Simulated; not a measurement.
Candidate structures and what became of them. [InF2]+. Multiplicity 1 throughout.

Method: PBE/def2-TZVP with def2 ECPs, restricted.

```
      start  first stationary point     final structure  point group  ΔE (kcal/mol)
-  --------  ----------------------  ------------------  -----------  -------------
A  bent 120                 minimum  same bonds, linear          D∞h            0.0
B   bent 90                 minimum  same bonds, linear          D∞h            0.0
C  bent 150                 minimum  same bonds, linear          D∞h            0.0
D    linear                 minimum  same bonds, linear          D∞h            0.0
```

ΔE is the electronic energy of the final structure above the lowest one found. Bonds are judged by distance (1.2 times the sum of covalent radii, 1.32 for bridging hydrogen, 1.5 where pieces are held stiffly; atoms across a flat four-ring of two O, N, S or halogen bridges, and doubly bridged s-block atoms, are not joined). A few starts can't show that the lowest structure is among them.
